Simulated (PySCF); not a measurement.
C6H9F3O3.
SMILES with atom numbers: `[CH3:1][C@@H:2]([O:3][C@H:4]([CH3:5])[C:6]([F:7])([F:8])[F:9])[C:10](=[O:11])[OH:12]` (hydrogens: H13, H14, H15 on C1; H16 on C2; H17 on C4; H18, H19, H20 on C5; H21 on O12)

Computed, not measured: PySCF, PBE0-D3(BJ)/def2-SVP geometry optimisation, gas phase.

**Question.** What internal coordinates does the optimisation give?

**Answer.** 
| bond | length (bohr) |
| --- | --- |
| C1–C2 | 2.863 |
| C2–O3 | 2.650 |
| O3–C4 | 2.648 |
| C4–C5 | 2.856 |
| C4–C6 | 2.882 |
| C6–F7, C6–F8 | 2.521 |
| C6–F9 | 2.533 |
| C2–C10 | 2.882 |
| C10=O11 | 2.271 |
| C10–O12 | 2.528 |
| C1–H13, C1–H14, C1–H15 | 2.076 |
| C2–H16 | 2.091 |
| C4–H17 | 2.088 |
| C5–H18, C5–H19, C5–H20 | 2.075 |
| O12–H21 | 1.834 |

Bonds in one row agree within 0.02 bohr and their mean is given. A selection of angles:
| angle | degrees |
| --- | --- |
| C1–C2–O3 | 108.4 |
| C1–C2–C10 | 110.4 |
| O3–C2–C10 | 113.0 |
| C2–O3–C4 | 117.8 |
| O3–C4–C5 | 108.7 |
| O3–C4–C6 | 109.0 |
| C5–C4–C6 | 111.7 |
| C4–C6–F7 | 110.7 |
| F7–C6–F8 | 107.9 |
| C2–C10–O11 | 123.4 |
| C2–C10–O12 | 113.5 |
| O11–C10–O12 | 123.0 |
| H21–O12–C10 | 106.2 |

Dihedral angles: C1–C2–O3–C4 -156° (antiperiplanar); C2–O3–C4–C5 -145° (anticlinal); O3–C4–C6–F7 -178° (antiperiplanar); C1–C2–C10–O11 46° (synclinal); H21–O12–C10–C2 -178° (antiperiplanar).

Of the pairs four or more bonds apart, F9···H16 is among the closest relative to their van der Waals radii: 2.41 Å, 90 % of the sum of Bondi's values. The C–O distances run from 1.202 Å (C10=O11, drawn double) to 1.402 Å (C2–O3, drawn single), a spread of 0.200 Å.

Point group: C1 (no symmetry element, even within 0.4 Å). Whether it is a minimum is left open (no frequencies). The numbers are those of one conformer (C1–C2–O3–C4 -156°, C2–O3–C4–C5 -145°, C1–C2–C10–O11 46°, C2–C10–O12–H -178°).

Timing: the PBE0-D3(BJ)/def2-SVP geometry optimisation behind this (21 atoms in its input) took 3 min (wall time) on one thread (processor not recorded).
